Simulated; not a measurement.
Consider the homolysis of the Cl–Si bond: `C[Si](N)(N)Cl` → Cl• + `C[Si](N)N`•.

Computed with an electronic-structure code on PBE0-D4/def2-TZVP structures; ΔE is electronic, products minus reactants. CCSD(T)/CBS adds triple-zeta CCSD(T) − MP2 to the extrapolated MP2 energy (def2 sets, frozen cores). This one scheme is used for every species, atoms too. DFT in def2-TZVPP. B3LYP here is the variant with VWN-RPA as its local correlation; programs differ in this. No spin–orbit coupling; open shells (•) take unrestricted orbitals. Spin–orbit coupling would lower the free atoms: a little for Cl. One conformer a species, not always the lowest.

Problem. What is ΔE at CCSD(T)/CBS? (Best estimate.)

Solution. Computed: +5.30 eV.

Problem. What do these levels give: PBE-D4, B3LYP-D4, r2SCANh-D4, ωB97M-V, B3LYP, LC-ωPBE, RPA@PBE/def2-TZVPP, CCSD/def2-SVP, SCS-MP2/def2-TZVPP, CCSD/def2-TZVPP, CCSD(T)/def2-TZVPP, SCS-MP2/def2-QZVPP? (An estimate is asked.)

Solution. Computed: PBE-D4 5.14, B3LYP-D4 5.05, r2SCANh-D4 5.14, ωB97M-V 5.39, B3LYP 4.92, LC-ωPBE 5.09, RPA@PBE/def2-TZVPP 4.73, CCSD/def2-SVP 4.82, SCS-MP2/def2-TZVPP 5.24, CCSD/def2-TZVPP 5.04, CCSD(T)/def2-TZVPP 5.13, SCS-MP2/def2-QZVPP 5.34 eV.

Largest T1 diagnostic among the species: 0.013.

The D4 term adds +0.13 eV with B3LYP and +0.07 eV with PBE0; it sums over pairs of atoms, weighted by their polarisabilities, and B3LYP, whose exchange is more repulsive, gets the larger term. In def2-TZVPP, CCSD(T) changes the Hartree–Fock value by +1.04 eV (the triples alone add +0.09 eV) and MP2 changes it by +1.28 eV; breaking electron pairs costs correlation energy, which Hartree–Fock lacks.

Wall times of runs on species here (11 to 12 atoms): PBE-D4/def2-TZVPP single point (2 runs), 2.9 s each; PBE0-D4/def2-TZVPP single point (2 runs), 3.7 to 4.1 s each; r2SCANh-D4/def2-TZVPP single point (2 runs), 6 to 7 s each; wB97M-V/def2-TZVPP single point (2 runs), 13 to 14 s each; PBE0-D4/def2-TZVP relaxation (2 runs), 31 to 34 s each; CCSD(T)/def2-TZVPP single point (2 runs), 3.6 to 16 min each. They ran on 4 threads of Arm Neoverse V2. The hosts were shared, so the times are rough. The program was a development build.
